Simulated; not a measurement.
Ideal-gas functions of CH₃F₂NSi (`F/C=N/[SiH2]F`) at 298.15 K and 1 bar, from a frequency run at PBE0-D4/def2-TZVP.

Molar mass 95.12 g/mol, point group Cs (symmetry number 1), electronic degeneracy 1, moments of inertia 39.89, 267.446, 301.224 u Å². Harmonic wavenumbers (cm⁻¹, unscaled): 93, 148, 180, 341, 501, 683, 751, 849, 882, 947, 962, 1008, 1149, 1377, 1834, 2273, 2277, 3120.

Use S(trans) = R[1.5 ln M + 2.5 ln T − 1.1517]; rotational temperatures θ = 24.2544 K / I; S(rot) = R[ln(√π/σ · √(T³/θAθBθC)) + 1.5]; for each mode x = 1.438777 ν̃/T, S = R[x/(eˣ − 1) − ln(1 − e⁻ˣ)] and H = RT x/(eˣ − 1); 1 cm⁻¹ = 0.0119627 kJ/mol; R = 8.31446 J/(mol·K).

By hand: the entropy, in J/(mol·K).

Translation 165.7. Rotation: θ = 0.608, 0.0907, 0.0805 K, giving 110.8. Vibration, mode by mode: 15.05, 11.29, 9.74, 5.05, 2.74, 1.37, 1.05, 0.72, 0.63, 0.48, 0.46, 0.38, 0.21, 0.08, 0.01, 0.00, 0.00, 0.00, in all 49.3. Electronic 0.0. Sum 325.8 J/(mol·K).

By hand: H − E and G − E in kJ/mol, counted from the electronic energy.

Zero-point energy ½ × 19375 × 0.0119627 = 115.9; thermal vibration 8.1; translation, rotation and pV give 4 RT = 9.9. H − E = 133.9 kJ/mol, and G − E = 133.9 − 298.15 × 325.8/1000 = 36.8 kJ/mol.

Vibration gives 15 % of the entropy, 26.3 J/(mol·K) of it from the modes under 150 cm⁻¹: soft modes count most, and the harmonic formula is weakest for them. The sum counts one conformer and one mirror image; others add a mixing term.

Wall times of runs on this molecule (8 atoms): PBE0-D4/def2-TZVP relaxation, 32 s; PBE0-D4/def2-TZVP vibrational analysis, 2.3 min. They ran on 2 threads of Arm Neoverse V1. The hosts were shared, so the times are rough. The program was a development build.
